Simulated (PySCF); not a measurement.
Cost against size for one kind of job: GIAO PBE0/pcSseg-1 NMR shielding, non-relativistic, gas phase (PySCF); work: shieldings, ring-centre shieldings, charges and field gradients. Hardware: one thread, Arm Neoverse N1 (aarch64), shared host. The host was shared with other jobs, so the times are rough. Peak memory is the resident size of the whole Python process, interpreter and libraries included.

```json
{"species (SMILES)": "B[C@@]1(C)CC[C@H]1F", "atoms": "17", "electrons": "54", "basis functions": "169", "SCF cycles": "13", "wall time": "?", "peak memory": "?"}
{"species (SMILES)": "BrB1CCCCS1", "atoms": "15", "electrons": "88", "basis functions": "190", "SCF cycles": "12", "wall time": "58 s", "peak memory": "0.99 GiB"}
{"species (SMILES)": "COC[Si]1(O)SC=CS1", "atoms": "17", "electrons": "94", "basis functions": "214", "SCF cycles": "13", "wall time": "75 s", "peak memory": "0.95 GiB"}
{"species (SMILES)": "CN[C@@H]1CC[C@@H]1[SiH2]C", "atoms": "23", "electrons": "72", "basis functions": "218", "SCF cycles": "12", "wall time": "?", "peak memory": "?"}
{"species (SMILES)": "C[C@@H]1B[C@@]2(C)C[C@@H]1[SiH2][SiH2]2", "atoms": "24", "electrons": "84", "basis functions": "242", "SCF cycles": "12", "wall time": "1.9 min", "peak memory": "1.1 GiB"}
```

Estimate the withheld figures.

`B[C@@]1(C)CC[C@H]1F`: 42 s, 0.77 GiB; `CN[C@@H]1CC[C@@H]1[SiH2]C`: 82 s, 1.0 GiB.

Which species took longest, and how many times the shortest run?

`C[C@@H]1B[C@@]2(C)C[C@@H]1[SiH2][SiH2]2`, at 1.9 min: about 2.7 times the shortest (42 s).
